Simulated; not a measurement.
Reactions of `N=C1OB1F`.

Isolated molecules relaxed with PBE0-D4/def2-TZVP; ΔE leaves out vibrations. CCSD(T)/CBS is the MP2 limit (def2-TZVPP, def2-QZVPP) plus CCSD(T) − MP2 in def2-TZVPP, frozen cores. This one scheme is used for every species, atoms too. Functionals use def2-TZVPP. No spin–orbit coupling; open shells (•) take unrestricted orbitals. Spin–orbit coupling would lower the free atoms: a little for B, C, F, O. For Br outer-core shells are correlated without core-valence functions, so the limit isn't a true one: a few kJ/mol of doubt a bond, and 10 to 20 or more in all where bonds break to atoms. Scalar relativity is left out up to krypton. Each species was taken in one conformer, which may not be the lowest.

```
                                 reaction  r2SCAN-D4 (eV)  CCSD(T)/CBS(def2) (eV)
      `N=C1OB1F` + NH₃ → `N=C1OB1N` + H–F            0.18                    0.12
 `N=C1OB1F` → B• + C• + F• + H• + N• + O•           28.70                   28.19
`N=C1OB1F` + SiH₄ → `N=C1OB1[SiH3]` + H–F            1.45                    1.31
     `N=C1OB1F` + HBr → `N=C1OB1Br` + H–F            0.61                    0.50
```

Largest T1 diagnostic: 0.017, for `N=C1OB1[SiH3]`.

Wall times of runs on species here (2 to 9 atoms): PBE0-D4/def2-TZVPP single point (8 runs), 0.15 to 3.9 s each; PBE0-D4/def2-TZVP vibrational analysis (8 runs), 1.2 s to 2.1 min each. They ran on 2 threads of various AMD EPYC, Arm Neoverse and Intel Xeon processors (where recorded). Some hosts were shared, so the times are rough. The program was a development build.
